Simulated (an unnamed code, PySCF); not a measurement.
Ways to break one bond of C[SiH](C)O[SiH3]:

A. C[SiH](C)O[SiH3] -> C[Si](C)O[SiH3] + H atom
B. C[SiH](C)O[SiH3] → [CH2][SiH](C)O[SiH3] + H atom
C. C[SiH](C)O[SiH3] -> C[SiH](C)O[SiH2] + H atom
D. C[SiH](C)O[SiH3] → C[SiH]C + [O][SiH3]
E. C[SiH](C)O[SiH3] → C[SiH]O[SiH3] + [CH3] (CH3)

Quantity: bond dissociation energy (enthalpy at 298 K, with B3LYP-D3(BJ) rigid-rotor harmonic-oscillator terms), kcal/mol. Each molecule is optimised on its own at B3LYP-D3(BJ)/def2-TZVP (unnamed code), one conformer each, not searched for the lowest. Frequencies are from the unnamed code or PySCF. Correlated levels leave the core frozen unless marked. UHF or UKS for open shells. No spin-orbit coupling. No relativistic terms. Basis-set limits of correlation are two-point, X^-3; Hartree-Fock from the larger set. The bracket is a focal-point correction in the basis named.

```csv
,PBE0-D3(BJ)/def2-TZVPD (unnamed code + dftd3),PBE0-D4/def2-TZVPD (unnamed code + dftd4),CCSD/6-31G (unnamed code),"RI-MP2/CBS(cc-pV(T+d)Z,cc-pV(Q+d)Z)+[CCSD(T)-MP2]/cc-pV(T+d)Z (unnamed code)"
A,89.4,89.3,75.8,95.7
B,98.2,98.2,90.4,102.0
C,87.4,87.4,74.1,93.8
D,127.0,127.3,107.0,136.7
E,89.8,89.8,74.3,94.0
```
